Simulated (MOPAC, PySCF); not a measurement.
C4H6O, SMILES `C=CC(C)=O` (C–C–C–O torsion 0°), neutral singlet in the gas phase. 

Z-matrix (Å, degrees):
```
C
O 1 1.2070
C 1 1.4910 2 121.80
C 3 1.3222 1 121.35 2 0.43
H 4 1.0813 3 121.88 1 179.95
H 4 1.0827 5 118.25 3 179.94
H 3 1.0838 4 121.14 5 0.01
C 1 1.5038 2 122.01 3 179.99
H 8 1.0862 1 110.13 2 -0.02
H 8 1.0922 9 109.90 1 -121.29
H 8 1.0922 9 109.90 10 -117.43
```
Charge 0, multiplicity 1.

All levels are single points at this geometry (CAM-B3LYP-D3(BJ)/def2-TZVP); Pople sets use spherical d functions. Orbital energies aren't observables, and empty levels follow the basis.

CAM-B3LYP-D3(BJ)/def2-TZVP in PySCF gives HOMO (eV) = -8.80.

Q: Estimate the HOMO (eV) from each of these levels: TPSSh-D3(BJ)/def2-TZVP in PySCF; B3LYP/6-311+G** in PySCF; B3LYP/6-31G* in PySCF; BP86/6-31G* in PySCF; HF/6-31G* in PySCF; HF/STO-3G in PySCF; PM3 in MOPAC; PM6 in MOPAC.

A: 
```json
[
 {"level": "TPSSh-D3(BJ)/def2-TZVP in PySCF", "HOMO (eV)": "-6.42"},
 {"level": "B3LYP/6-311+G** in PySCF", "HOMO (eV)": "-7.13"},
 {"level": "B3LYP/6-31G* in PySCF", "HOMO (eV)": "-6.71"},
 {"level": "BP86/6-31G* in PySCF", "HOMO (eV)": "-5.43"},
 {"level": "HF/6-31G* in PySCF", "HOMO (eV)": "-10.48"},
 {"level": "HF/STO-3G in PySCF", "HOMO (eV)": "-8.69"},
 {"level": "PM3 in MOPAC", "HOMO (eV)": "-10.73"},
 {"level": "PM6 in MOPAC", "HOMO (eV)": "-10.24"}
]
```
